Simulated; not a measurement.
Reactions of CH4BF2N, SMILES `CNB(F)F`.

Isolated molecules relaxed with PBE0-D4/def2-TZVP; ΔE leaves out vibrations. CCSD(T)/CBS is the MP2 limit (def2-TZVPP, def2-QZVPP) plus CCSD(T) − MP2 in def2-TZVPP, frozen cores. This one scheme is used for every species. Functionals use def2-TZVPP. B3LYP here is the variant with VWN-RPA as its local correlation; programs differ in this. Open shells (•) are unrestricted, without spin–orbit coupling. def2 core potentials past Kr. For As, Sn outer-core shells are correlated without core-valence functions, which leaves a few kJ/mol of doubt a bond. Scalar relativity is left out up to krypton. Each species was taken in one conformer, which may not be the lowest.

```
                                               reaction  CCSD(T)/CBS(def2) (kcal/mol)
                   `CNB(F)F` + HCl → `FB(F)Cl` + CH₃NH₂                          11.4
        `CNB(F)F` + `[SnH4]` → `F[B](F)[SnH3]` + CH₃NH₂                          31.0
                 `CNB(F)F` + CH₃OH → `COB(F)F` + CH₃NH₂                          -2.7
                 `CNB(F)F` + CH₃SH → `CSB(F)F` + CH₃NH₂                          13.4
            `CNB(F)F` + `N=C=O` → `O=C=NB(F)F` + CH₃NH₂                             ?
                        `CNB(F)F` → `F[B]F`• + `C[NH]`•                         136.7
`CNB(F)F` + `O[AsH][SiH3]` → `CO[AsH][SiH3]` + `NB(F)F`                             ?
```

(1) Fill in the missing values. (Best estimate.)

Largest T1 diagnostic: 0.018, for `N=C=O`.

Answers

(1) The calculation gave: `CNB(F)F` + `N=C=O` → `O=C=NB(F)F` + CH₃NH₂: +6.4 kcal/mol; `CNB(F)F` + `O[AsH][SiH3]` → `CO[AsH][SiH3]` + `NB(F)F`: +4.1 kcal/mol.

Wall-clock times of runs on species here (2 to 11 atoms): PBE0-D4/def2-TZVPP single point (17 runs), 0.2 to 8 s each on 2 to 4 threads; PBE0-D4/def2-TZVP vibrational analysis (17 runs), 1.5 s to 13 min each on 2 to 4 threads, plus one NVIDIA H100 GPU for one of the runs. They ran on various AMD EPYC, Arm Neoverse and Intel Xeon processors (where recorded). Some hosts and some GPUs were shared, and the program was a development build.
